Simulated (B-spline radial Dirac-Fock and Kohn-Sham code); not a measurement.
**Fm⁴⁺: photoemission with 572 eV photons**

System: Fm⁴⁺, [Rn] 5f10.

The run's input, task.json:

```json
{"items": [{
  "Z": 100,
  "q": 4,
  "cfg": [[1, 0, 2], [2, 0, 2], [2, 1, 6], [3, 0, 2], [3, 1, 6], [3, 2, 10], [4, 0, 2], [4, 1, 6], [4, 2, 10], [4, 3, 14], [5, 0, 2], [5, 1, 6], [5, 2, 10], [5, 3, 10], [6, 0, 2], [6, 1, 6]],
  "A": 257,
  "rrms": 5.8852,
  "do": ["binding", "quiet", "photo", "scan"],
  "hv": [25.2, 44.6, 47.8, 54.4, 61.5, 127.0, 141.0, 157.0, 298.0, 369.0, 559.0, 572.0, 826.0, 1580.0, 4020.0, 5710.0, 8610.0, 9990.0, 29700.0, 37500.0, 41900.0, 49100.0, 77700.0, 125000.0]
}]}
```

Command: `python xray_run.py task.json out`

These are calculated numbers from a radial finite-basis atomic code; the model is the independent-particle Dirac-Slater model, thresholds from Dirac-Fock. The asymmetry parameter β is from the dipole term alone. Kinetic energies are from the vacuum level. Open shells are spread statistically over j, without multiplet splitting.

```
subshell  electrons  binding (eV)  kinetic (eV)  σ (kb)      β
      5s          2         514.0         57.99    35.5   0.22
   5p1/2          2         430.1         141.9    32.0   0.28
   5p3/2          4         334.4         237.6     139  -0.05
   5d3/2          4         209.4         362.6    92.6  -0.49
   5d5/2          6         194.9         377.1     164   0.12
   5f5/2       4.29         58.48         513.5     151   0.41
   5f7/2       5.71         56.24         515.8     202   0.48
      6s          2         115.4         456.6    10.4   0.85
   6p1/2          2         86.91         485.1    6.58   0.05
   6p3/2          4         69.23         502.8    27.8   0.45
```

Branching ratios of the spin-orbit partners (statistical value in brackets): 5p 4.33 (2.00), 5d 1.77 (1.50), 5f 1.33 (1.33), 6p 4.23 (2.00).

Run: 14 s of CPU time on 1 thread of Neoverse-N1 (shared host), peak memory 0.48 GiB.
